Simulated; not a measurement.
Trial structure: In(CH3)2(OH), start shape: trigonal planar.

```xyz
11

In    -0.2461    -0.4262     0.0799
C      2.0162    -0.4262     0.0799
H      2.3801    -0.4262     1.1074
H      2.3801    -1.3160    -0.4338
H      2.3801     0.4636    -0.4338
C     -1.3772     1.5330     0.0799
H     -1.5592     1.8481    -0.9476
H     -2.3298     1.4032     0.5937
H     -0.7885     2.2930     0.5937
O     -1.3253    -2.2956     0.0799
H     -1.5303    -2.6506    -0.7992
```
Charge 0, spin multiplicity 1.

Where does a relaxation with PBE-D3(BJ)/def2-TZVP with def2 ECPs, restricted take it?

After 44 energy evaluations the energy has fallen by 0.431 eV and the intended bonds are there, in a shape that is planar with angles of 108°, 114° and 139°. The end point (C1): not proven a minimum (small imaginary modes left: 19i cm⁻¹).

Final geometry:
Bond lengths (Å): In1–C2 2.168, In1–C6 2.156, In1–O10 2.036, C2–H3 1.098, C2–H4 1.098, C2–H5 1.096, C6–H7 1.097, C6–H8 1.096, C6–H9 1.098, O10–H11 0.972; angles (°): C2–In1–C6 138.5, C2–In1–O10 113.6, C6–In1–O10 107.9, In1–C2–H3 109.0, In1–C2–H4 109.1, In1–C2–H5 111.4, H3–C2–H4 108.6, H3–C2–H5 109.2, H4–C2–H5 109.4, In1–C6–H7 110.4, In1–C6–H8 108.2, In1–C6–H9 110.3, H7–C6–H8 109.7, H7–C6–H9 108.5, H8–C6–H9 109.6, In1–O10–H11 111.7.

Bonds are judged by distance (1.2 times the sum of covalent radii, 1.32 for bridging hydrogen, 1.5 where pieces are held stiffly; atoms across a flat four-ring of two O, N, S or halogen bridges, and doubly bridged s-block atoms, are not joined).
